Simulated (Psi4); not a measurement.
Al₂Br₂F₄, singlet, at a GFN2-xTB geometry (such geometries of metal compounds can be far from the true shape).

Psi4 was given this input:
```
memory 2 GB

molecule mol {
0 1
  Al    1.558110   -0.001345    0.000363
  Al   -1.558092    0.001367    0.007316
  Br    0.001555    1.815534   -0.010982
  F     2.261901    0.002385    1.474262
  F     2.273381   -0.006283   -1.467995
  Br   -0.001581   -1.815567   -0.000297
  F    -2.255292    0.006316    1.484341
  F    -2.279916   -0.002321   -1.457835
}

set basis pcseg-1
set reference rks

energy('wb97x-v')
print_variables()
```

### Question
What does this run give for the dipole moment, number of basis functions, total energy, nuclear repulsion energy?

### Answer

- dipole moment: 0.02 D
- number of basis functions: 146
- total energy: -6031.6312 Eh
- nuclear repulsion energy: 1295.2527 Eh
